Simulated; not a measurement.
Gas-phase electronic energies from the program, PBE0-D4/def2-TZVP geometries. CBS: MP2 limit from def2 TZ/QZ plus the TZ coupled-cluster correction, frozen cores. Functionals use def2-TZVPP. One conformer a species, not always the lowest.

Reaction (redistribution): `C=CB[SiH2][SiH3]` + `BC(B)=C` → `BBC=C` + `BC(=C)[SiH2][SiH3]`

```csv
level,ΔE (kcal/mol)
PBE-D4,3.6
r2SCAN-D4,3.4
ωB97M-V,3.5
B2PLYP,4.3
PBE0,4.4
HF/def2-TZVPP,4.8
SCS-MP2/def2-TZVPP,4.5
CCSD/CBS(def2),3.9
```

(1) What does CCSD(T)/CBS give? (Estimate.)

Largest T1 diagnostic among the species: 0.013.

## Answers

(1) Computed: +4.1 kcal/mol. The listed levels differ from it by -0.5, -0.7, -0.6, 0.2, 0.3, 0.7, 0.4, -0.2 kcal/mol.

CCSD(T)/CBS has its own doubt, a few kJ/mol and more with outer-core shells, so smaller differences from it don't rank the levels.

Wall times of runs on species here: CCSD(T)/def2-TZVPP single point (4 runs), 38 s to 17 min each. They ran on 2 to 4 threads of AMD EPYC 9B14 or Arm Neoverse V1. Shared hosts; development build.
